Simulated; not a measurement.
`FC[S][SnH2][Cl]` + NH₃ → `[NH2][SnH2][Cl]` + `FCS`  (ligand exchange at the Sn–S bond)

Computed with an electronic-structure code on PBE0-D4/def2-TZVP structures; ΔE is electronic, products minus reactants. CCSD(T)/CBS is the MP2 limit (def2-TZVPP, def2-QZVPP) plus CCSD(T) − MP2 in def2-TZVPP, frozen cores. This one scheme is used for every species. DFT in def2-TZVPP. Elements past krypton have def2 core potentials. For Sn outer-core shells are correlated without core-valence functions, which leaves a few kJ/mol of doubt a bond. Each species was taken in one conformer, which may not be the lowest.

| level | ΔE (kJ/mol) |
| --- | --- |
| B2PLYP | 54.0 |
| HF/def2-TZVPP | 49.9 |

Question: What does CCSD(T)/CBS give? (Best estimate.)

Answer: Computed: +60.8 kJ/mol. The listed levels differ from it by -6.8, -10.9 kJ/mol.

Largest T1 diagnostic among the species: 0.012.

In def2-TZVPP, CCSD(T) changes the Hartree–Fock value by +5.0 kJ/mol (the triples alone add +1.8 kJ/mol) and MP2 changes it by +9.0 kJ/mol. The D4 term adds +8.6 kJ/mol with B3LYP and +4.9 kJ/mol with PBE0; it sums over pairs of atoms, weighted by their polarisabilities, and B3LYP, whose exchange is more repulsive, gets the larger term.

B3LYP here is the variant with VWN-RPA as its local correlation; programs differ in this.

CCSD(T)/CBS has its own doubt, a few kJ/mol and more with outer-core shells, so smaller differences from it don't rank the levels.

Wall times of runs on species here (4 to 9 atoms): PBE0-D4/def2-TZVPP single point (4 runs), 0.46 to 7 s each on 2 to 4 threads; PBE0-D4/def2-TZVP vibrational analysis (2 runs), 7.5 to 38 s each on 2 threads. They ran on various AMD EPYC and Arm Neoverse processors. The hosts were shared, so the times are rough. The program was a development build.
